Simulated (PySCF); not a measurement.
ThN: frontier orbitals

PBE at R = 1.854 Å; Th ANO-RCC-VDZP, N ANO-RCC-VDZP; spin-free X2C with a Gaussian nucleus (PySCF 2.14). State: doublet, about 0.4 electrons in the 5f shell (Mulliken). Only the outer orbitals are listed, counted within each symmetry.

```
spin  orbital  occ.  ε (eV)  on Th (%)            main shells (%)
   α      16σ     1  -23.80         82            82 Th p, 13 N s
   α       9π     1  -22.68         99                    99 Th p
   α       9π     1  -22.68         99                    99 Th p
   α      17σ     1  -13.41         36   64 N s, 13 Th d, 13 Th p
   α      10π     1   -5.45         46            54 N p, 39 Th d
   α      10π     1   -5.45         46            54 N p, 39 Th d
   α      18σ     1   -4.66         45    47 N p, 32 Th d, 9 Th p
   α      19σ     1   -4.20         96           81 Th s, 10 Th p
   α       5δ     0   -3.00        100                    97 Th d
   α       5δ     0   -3.00        100                    97 Th d
   α      11π     0   -1.91         94  43 Th p, 30 Th d, 21 Th f
   β      16σ     1  -23.74         81            81 Th p, 14 N s
   β       9π     1  -22.52         99                    99 Th p
   β       9π     1  -22.52         99                    99 Th p
   β      17σ     1  -13.45         36   64 N s, 14 Th p, 13 Th d
   β      10π     1   -5.42         43            57 N p, 34 Th d
   β      10π     1   -5.42         43            57 N p, 34 Th d
   β      18σ     1   -4.57         40    53 N p, 27 Th d, 9 Th p
   β      19σ     0   -3.44         98                    85 Th s
   β       5δ     0   -2.37        100                    98 Th d
   β       5δ     0   -2.37        100                    98 Th d
```

**Question.** Which are the highest filled and the lowest empty level, where do they sit, and how wide is the gap?

**Answer.** Highest filled α 19σ at -4.20 eV (in %: 81 Th s, 10 Th p); lowest empty β 19σ at -3.44 eV (in %: 85 Th s); the gap at PBE is 0.76 eV.

```
bond order (Mayer)                              : 3.38
⟨S²⟩                                            : 0.758
charge on Th (Mulliken, basis-dependent)        : 0.12
charge on Th (Löwdin, basis-dependent)          : 0.09
dipole moment (positive dipole means Th(−)N(+)) : -4.86 D
polarisability along the bond                   : 95.6 bohr³
polarisability across the bond                  : 108.3 bohr³
```

Spin–orbit coupling is left out, which matters for elements this heavy, above all for dissociation energies. The state is the lowest single determinant that the PBE0 search found; with open d or f shells the true ground state can be another one.
